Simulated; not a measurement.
Results of a calculation; reference values are marked as such.
Species: neutral zinc. Configuration: [Ar] 3d10 4s2.

Code: a radial shooting solver on a logarithmic mesh with Libxc functionals. Model: non-relativistic Kohn-Sham, r2SCAN, spin-polarised, spherical densities, point nucleus; meta-GGA in the generalised Kohn-Sham scheme.

Energy parts (Ry):
| part | energy |
|---|---|
| total | -3558.84275 |
| kinetic | 3556.34776 |
| electron-nucleus | -8522.61406 |
| Hartree | 1549.62048 |
| exchange-correlation | -142.19693 |

Orbitals (lengths in bohr, moments of r in powers of bohr; r(max) is where P^2 peaks; r(90%) holds 90 % of the orbital's charge):
orbital  occ.  eigenvalue (Ry)  r(90%)       <r^4>     <r^2>   r(max)
1s          2        -693.3188  0.0910  0.00003127  0.003502  0.03372
2s          2        -84.00201   0.354    0.006676   0.06205   0.1923
2p          6        -73.89638   0.326    0.004801   0.04882   0.1536
3s          2         -9.50193    1.04      0.4956    0.5514   0.5962
3p          6         -6.24887    1.11      0.6571    0.6087   0.5963
3d         10         -0.80144    1.58       3.815     1.101   0.5681
4s          2         -0.44531    4.16       128.7     8.520    2.148
4p          0         -0.05713    5.72       522.4     16.10    2.883

The highest occupied level is 4s at -6.059 eV. For comparison, the ionisation energy in NIST's Atomic Spectra Database is 9.394 eV (measured). In exact Kohn-Sham theory the highest level is minus the ionisation energy, but local and semilocal functionals leave it too shallow, through self-interaction and a potential that decays too fast; potentials with the right tail come closer. Virial ratio -V/T = 2.00070. The electron density at the nucleus is 1.845e+04 e/bohr^3.

Run time: the run behind this needed 0.17 s (wall time) on one thread (processor not recorded).
